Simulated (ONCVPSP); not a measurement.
# Logarithmic derivatives: uranium (U), ONCV

uranium, optimised norm-conserving Vanderbilt (ONCV), made with ONCVPSP 4.0.1 (PBE, scalar-relativistic). Core [Xe] 4f14 5d10, reference 5f3 6s2 6p6 6d1 7s2. Waves: 6s+7s: rc 2.45 bohr, ncon 3, nbas 8, qcut 5.2 1/bohr, 3 projectors, debl 0.5 Ha; 6p: rc 1.75 bohr, ncon 4, nbas 7, qcut 3.8 1/bohr, 2 projectors, debl 1.1 Ha; 6d: rc 4.00 bohr, ncon 4, nbas 8, qcut 4.3 1/bohr, 2 projectors, debl 0.4 Ha; 5f: rc 1.35 bohr, ncon 5, nbas 9, qcut 7.8 1/bohr, 2 projectors, debl 1.4 Ha. Local part: polynomial inside 1.05 bohr (lpopt 1, dvloc0 1 Ha). Core correction: Teter function, fcfact 5.25, rcfact 1.4.

The phase is arctan(r·R′/R) of the radial function R(r), unwrapped; energies in Ha, scanned from -3 to 5 Ha. A pole is an energy at which the radial function vanishes at the test radius. The pseudo phase is shifted by a multiple of π to meet the all-electron one at the reference energy, and phase errors are pseudo minus all-electron; the curves can meet again beyond the range given. Levels narrower than the energy grid can be missing from the lists of poles.

```csv
channel,radius (bohr),reference energy (Ha),"poles, all-electron","poles, pseudo",unbroken range about the reference energy with phases within 0.05 rad,phase error 1 Ha above the reference energy (rad)
s,2.49,-0.16,"-1.60, 2.84","-1.60, 2.84",the whole range,+0.000
p,1.78,-0.85,1.65,1.66,the whole range,-0.000
d,4.07,-0.09,"0.06, 1.47, 3.75","0.06, 1.46, 1.82, 3.81",below 1.7,-0.001
f,1.37,-0.12,2.09,2.09,the whole range,-0.000
```

Note: ghosts flagged at negative energy: s at -119.4 eV; GHOST(+) flagged for p at 4.6 eV, d at 47.4 eV. A true bound ghost makes a file unfit for plane-wave use.

Phases in the s channel:

| E (Ha) | all-electron | pseudo |
| --- | --- | --- |
| -2.98 | 1.302 | 1.302 |
| -2.54 | 1.221 | 1.221 |
| -2.10 | 0.817 | 0.817 |
| -1.66 | -1.517 | -1.517 |
| -1.22 | -1.751 | -1.751 |
| -0.78 | -1.884 | -1.884 |
| -0.34 | -2.089 | -2.089 |
| 0.10 | -2.658 | -2.658 |
| 0.54 | -3.841 | -3.841 |
| 0.98 | -4.340 | -4.340 |
| 1.42 | -4.515 | -4.515 |
| 1.86 | -4.604 | -4.604 |
| 2.30 | -4.660 | -4.660 |
| 2.74 | -4.704 | -4.704 |
| 3.18 | -4.741 | -4.742 |
| 3.62 | -4.780 | -4.780 |
| 4.06 | -4.826 | -4.828 |
| 4.50 | -4.894 | -4.899 |
| 4.94 | -5.027 | -5.048 |

The phases are scanned on a grid, which can step over a narrow ghost, so a range of agreement may be shorter than given.

Run time: the ONCVPSP run behind this took 8.3 s of wall time on one thread (processor not recorded).
